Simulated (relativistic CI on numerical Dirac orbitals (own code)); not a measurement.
# Electric-dipole lines of Mc CXV

These numbers are calculated, not measured: Dirac equation for one electron, model QED (radiative potential, 1s self-energy scaled to tabulated hydrogen-like ionisation energies) (own radial code, finite nucleus).

Configuration list: 1s, 2s, 2p, 3s, 3p, 3d, 4s, 4p, 4d, 4f, 5s, 5p, 5d, 5f, 5g, 6s, 6p, 6d. Levels of other configurations are missing.

```
λ vac (Å)           Lower           Upper   A (s⁻¹)        gf  Branching (%)
   0.0678    1s ²S1/2 [1]   2p ²P°3/2 [4]  8.39e+16  2.31e-01           96.3
   0.0737    1s ²S1/2 [1]   2p ²P°1/2 [2]  1.16e+17  1.88e-01          100.0
   0.2484   2p ²P°1/2 [2]   4d ²D3/2 [12]  4.89e+15  1.81e-01           70.4
   0.3057   2p ²P°1/2 [2]    3d ²D3/2 [7]  1.22e+16  6.85e-01           78.9
   0.3477    2s ²S1/2 [3]   3p ²P°1/2 [5]  7.79e+15  2.82e-01           27.4
   0.3485   2p ²P°3/2 [4]   4d ²D5/2 [15]  3.61e+15  3.95e-01           68.4
   0.4639   2p ²P°3/2 [4]    3d ²D5/2 [9]  1.09e+16  2.12e+00           92.0
   0.4799   2p ²P°3/2 [4]    3d ²D3/2 [7]  1.78e+15  2.46e-01           11.5
   0.5736   2p ²P°3/2 [4]    3s ²S1/2 [6]  2.94e+15  2.90e-01           63.3
   0.8736    2s ²S1/2 [3]   2p ²P°3/2 [4]  1.37e+15  6.29e-01            1.6
   0.8920    3d ²D3/2 [7]  5f ²F°5/2 [21]  8.59e+14  6.15e-01           58.5
   0.8926   3p ²P°3/2 [8]   5d ²D5/2 [22]  6.10e+14  4.37e-01           21.9
   0.9028   3p ²P°1/2 [5]   4d ²D3/2 [12]  6.18e+14  3.02e-01            8.9
   0.9467    3d ²D5/2 [9]  5f ²F°7/2 [24]  7.98e+14  8.57e-01           59.8
   1.0520    3s ²S1/2 [6]  4p ²P°1/2 [10]  9.79e+14  3.25e-01            8.7
   1.2725    3d ²D3/2 [7]  4f ²F°5/2 [14]  2.45e+15  3.57e+00           88.6
   1.2735   3p ²P°3/2 [8]   4d ²D5/2 [15]  1.19e+15  1.74e+00           22.6
   1.3737    3d ²D5/2 [9]  4f ²F°7/2 [16]  2.39e+15  5.41e+00           94.5
   1.6280   3p ²P°3/2 [8]   4s ²S1/2 [11]  7.85e+14  6.24e-01           29.6
   1.8234  4p ²P°3/2 [13]   6d ²D5/2 [30]  1.49e+14  4.46e-01            9.1
   2.3934   4s ²S1/2 [11]  5p ²P°1/2 [17]  2.14e+14  3.67e-01            3.8
   2.7327   4d ²D3/2 [12]  5f ²F°5/2 [21]  4.30e+14  2.89e+00           29.3
   2.7344  4p ²P°3/2 [13]   5d ²D5/2 [22]  2.39e+14  1.61e+00            8.6
   2.8360   3p ²P°1/2 [5]    3d ²D3/2 [7]  1.83e+14  8.82e-01            1.2
   2.9198  4f ²F°5/2 [14]   5g ²G7/2 [23]  7.45e+14  7.61e+00           93.1
   2.9206   4d ²D5/2 [15]  5f ²F°7/2 [24]  4.51e+14  4.62e+00           33.8
   2.9313    3s ²S1/2 [6]   3p ²P°3/2 [8]  2.29e+14  1.18e+00            0.8
   3.0068  4f ²F°7/2 [16]   5g ²G9/2 [25]  7.41e+14  1.00e+01           96.4
   3.5738  4p ²P°3/2 [13]   5s ²S1/2 [18]  2.53e+14  9.68e-01           16.6
   3.6008   4d ²D3/2 [12]  5p ²P°1/2 [17]  1.45e+14  5.63e-01            2.6
   5.0402  5p ²P°3/2 [20]   6d ²D5/2 [30]  6.89e+13  1.57e+00            4.2
   6.6901  5p ²P°3/2 [20]   6s ²S1/2 [27]  9.83e+13  1.32e+00           10.6
   6.7440   5d ²D3/2 [19]  6p ²P°1/2 [26]  6.58e+13  8.98e-01            2.1
   6.8981  4p ²P°1/2 [10]   4d ²D3/2 [12]  5.42e+13  1.55e+00            0.8
   7.1232   4s ²S1/2 [11]  4p ²P°3/2 [13]  5.52e+13  1.68e+00            0.4
   13.800  5p ²P°1/2 [17]   5d ²D3/2 [19]  1.86e+13  2.12e+00            0.5
   14.028   3p ²P°3/2 [8]    3d ²D5/2 [9]  2.08e+12  3.68e-01            0.0
   14.241   5s ²S1/2 [18]  5p ²P°3/2 [20]  1.77e+13  2.16e+00            0.3
   24.313  6p ²P°1/2 [26]   6d ²D3/2 [28]  7.47e+12  2.65e+00            0.3
   25.079   6s ²S1/2 [27]  6p ²P°3/2 [29]  6.93e+12  2.62e+00            0.2
   32.528   4d ²D3/2 [12]  4f ²F°5/2 [14]  4.27e+11  4.07e-01            0.0
   32.728  4p ²P°3/2 [13]   4d ²D5/2 [15]  7.03e+11  6.77e-01            0.0
   63.428   5d ²D3/2 [19]  5f ²F°5/2 [21]  2.07e+11  7.48e-01            0.0
   63.795  5p ²P°3/2 [20]   5d ²D5/2 [22]  2.61e+11  9.57e-01            0.0
   110.44  6p ²P°3/2 [29]   6d ²D5/2 [30]  1.11e+11  1.22e+00            0.0
```

Terms are leading LS components. Brackets give the number of a level in order of energy, since labels repeat. The list gives strong lines, with weight on those to low levels, without lines whose two gauges differ by over a factor of 2.5. Levels whose partners in the same complex of configurations lie outside the list can be far off, and so can their lines. Rates are taken at the computed energies, electric ones in the length gauge.

Timing: a run of the calculation behind this took 1.7 s of wall time on one thread (processor not recorded).
